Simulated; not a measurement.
Polarisabilities and homonuclear dispersion coefficients (atomic units). Code: a radial shooting solver on a logarithmic mesh with Libxc functionals. Model: scalar-relativistic Kohn-Sham, LDA (Slater exchange, Perdew-Wang correlation), spin-polarised, spherical densities, finite nucleus; open shells are filled with parallel spins first (spin-orbit coupling, left out, can overturn this in heavy ions); Fermi nuclear charge, rms radius of each element as measured or else 0.836 A^(1/3) + 0.57 fm. Response by self-consistent Sternheimer equations with the Hartree and adiabatic LDA kernel, the relativistic mass of each level held fixed and spin-orbit coupling left out. For heavy and open-shell atoms this level of theory can miss by tens of per cent. "Uncoupled" leaves out the induced potential. Quadrupole and octupole values are given only where no p, d or f shell is open.

| species | configuration | alpha1 (bohr^3) | alpha1, uncoupled | alpha2 (bohr^5) | alpha3 (bohr^7) | C6 | C8 | recommended alpha1 |
|---|---|---|---|---|---|---|---|---|
| Pu | [Rn] 5f6 7s2 | 142.1 | 302.5 | - | - | - | - | 132 +/- 20 |
| Cs2+ | [Kr] 4d10 5s2 5p5 | 11.70 | 19.71 | - | - | 85.41 | - | - |
| Cm3+ | [Rn] 5f7 | 8.450 | 18.07 | - | - | 61.11 | - | - |
| Po | [Hg] 6p4 | 48.35 | 75.91 | - | - | - | - | 44 +/- 4 |
| Cu | [Ar] 3d10 4s1 | 39.11 | 59.55 | 391.8 | 5788 | 249.7 | 11490 | 46.5 +/- 0.5 |
| Fm+ | [Rn] 5f12 7s1 | 45.16 | 74.12 | - | - | 386.6 | - | - |
| Hs+ | [Rn] 5f14 6d5 7s2 | 27.98 | 55.11 | - | - | 300.7 | - | - |

Recommended values: Schwerdtfeger and Nagle, table of static dipole polarisabilities (2023 update), measured or computed.

Time and hardware: 7 timed runs behind this took 2.3 to 7 s of wall time each (median 6 s), on one thread (processor not recorded).
